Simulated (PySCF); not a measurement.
The vertical singlet excitations below were computed for one of the candidates. Level of theory: TDDFT CAM-B3LYP/def2-SVPD, vertical, gas phase, core orbitals frozen in the response in PySCF 2.14.0, density-fitted response routines. Geometries: PBE0-D3(BJ)/def2-SVP, one conformer each.

```
state  ν̃ (cm⁻¹)       f   main configurations (H = HOMO, L = LUMO)
   S1      37550  0.0029                     H-2→L (65%), H→L (33%)
   S2      45730  0.0005                 H→L+3 (73%), H-2→L+3 (20%)
   S3      51920  0.0064                                H-1→L (98%)
   S4      55770  0.0000                     H→L (65%), H-2→L (32%)
   S5      56570  0.0034  H→L+1 (41%), H-2→L+1 (31%), H-2→L+4 (14%)
   S6      57870   0.048   H-1→L+3 (56%), H→L+2 (22%), H-2→L+1 (8%)
   S7      58330  0.0008               H-1→L+1 (57%), H-1→L+2 (32%)
   S8      59290   0.190    H-1→L+3 (27%), H→L+1 (26%), H→L+2 (16%)
   S9      61020  0.0004                   H-5→L (64%), H-6→L (19%)
  S10      61250   0.059                 H-2→L+2 (49%), H→L+2 (21%)
```

Triplets computed (Tamm–Dancoff): 3.82, 4.90, 5.20, 5.56 eV.

Problem. Which candidate is it?
A. `O=C(N[SiH2]/C=N/[H])C`
B. `O=C[SiH]1NCCN1`
C. `C([SiH]1CC1)(C)C`
D. `[SiH3]C1CCCC1`

Solution. A. Its S1 lies at 4.66 eV; the nearest of the others has S1 at 3.02 eV. S1 is HOMO-2→LUMO (65%), HOMO→LUMO (33%). Löwdin shares by element: HOMO oxygen 52%, nitrogen 14% or more, carbon 12% or more (atoms not listed hold the other 21%); LUMO carbon 38% or more, nitrogen 37% or more, silicon 10%, hydrogen 6% or more. At the same level the other candidates give, for their lowest levels:
- `O=C[SiH]1NCCN1`: 3.02 eV (f 0.001); 5.05 eV (f 0.027); 5.43 eV (f 0.014); 6.26 eV (f 0.001); 6.30 eV (f 0.002); T1 2.34 eV; HOMO -7.88, LUMO -0.36 eV
- `CC(C)[SiH]1CC1`: 6.48 eV (f 0.002); 6.62 eV (f 0.212); 6.78 eV (f 0.019); 6.88 eV (f 0.002); 7.44 eV (f 0.007); T1 5.41 eV; HOMO -7.92, LUMO 1.36 eV
- `[SiH3]C1CCCC1`: 7.90 eV (f 0.025); 8.49 eV (f 0.001); 8.57 eV (f 0.024); 8.61 eV (f 0.014); 8.74 eV (f 0.118); T1 7.57 eV; HOMO -9.65, LUMO 1.21 eV

Shape of the structure used: `[H]/[N:7]=[CH:6]/[SiH2:5][NH:4][C:2]([CH3:1])=[O:3]`: C1–C2–N4–Si5 -179°, C2–N4–Si5–C6 180°, N4–Si5–C6–N7 1°.

Without π bonds the low states are Rydberg-like; a valence basis with one diffuse set may place them up to an eV too high.

Timing: 4 timed runs behind this (TDDFT CAM-B3LYP/def2-SVPD; inputs of 15 to 18 atoms) needed 1.9 to 11 min of wall time each, on one thread of various Arm Neoverse and Intel Xeon processors. The hosts were shared with other jobs, which can slow a run.
